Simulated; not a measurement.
Reactions of C12H24, SMILES `C=CCCCCCCCCCC`.

Program: an electronic-structure code. Geometries: PBE0-D4/def2-TZVP. ΔE: electronic, gas phase. CCSD(T)/CBS is the MP2 limit (def2-TZVPP, def2-QZVPP) plus CCSD(T) − MP2 in def2-TZVPP, frozen cores. This one scheme is used for every species. DFT in def2-TZVPP. For Br outer-core shells are correlated without core-valence functions, which leaves a few kJ/mol of doubt a bond. Scalar relativity is left out up to krypton. One conformer a species, not always the lowest.

```csv
reaction,CCSD(T)/CBS(def2) (kcal/mol)
`C=CCCCCCCCCCC` + H₂ → `C=CCCCCC` + `CCCCC`,?
`C=CCCCCCCCCCC` + CH₃OH → `CCCCCCCCCCO` + propene,-3.2
`C=CCCCCCCCCCC` + `CCCC` → `C=CCCCCCCCC` + `CCCCCC`,3.0
`C=CCCCCCCCCCC` + H₂S → `CCCCS` + `C=CCCCCCC`,1.0
`C=CCCCCCCCCCC` + ethane → `C=CCCCCC` + `CCCCCCC`,-1.0
`C=CCCCCCCCCCC` + H₂O → `CCCCCCCCO` + `C=CCC`,13.0
`C=CCCCCCCCCCC` + H₂O → `CCCCCO` + `C=CCCCCC`,?
`C=CCCCCCCCCCC` + H₂S → `C=CCCS` + `CCCCCCCC`,?
`C=CCCCCCCCCCC` + `C[SiH3]` → `C=CCC[SiH3]` + `CCCCCCCCC`,4.0
`C=CCCCCCCCCCC` + HBr → `CCCCCCCBr` + `C=CCCC`,-0.2
```

Fill in the missing values. (Best estimate.)

Computed: `C=CCCCCCCCCCC` + H₂ → `C=CCCCCC` + `CCCCC`: -14.7 kcal/mol; `C=CCCCCCCCCCC` + H₂O → `CCCCCO` + `C=CCCCCC`: +11.0 kcal/mol; `C=CCCCCCCCCCC` + H₂S → `C=CCCS` + `CCCCCCCC`: +1.7 kcal/mol.

Largest T1 diagnostic: 0.010, for `C=CCC[SiH3]`.

Wall-clock times of runs on species here: CCSD(T)/def2-TZVPP single point (27 runs), 0.1 s to 18 min each. They ran on 2 to 11 threads of various AMD EPYC and Arm Neoverse processors (where recorded), plus one NVIDIA H100 GPU for 15 of the runs. Some shared hosts and GPUs; development build.
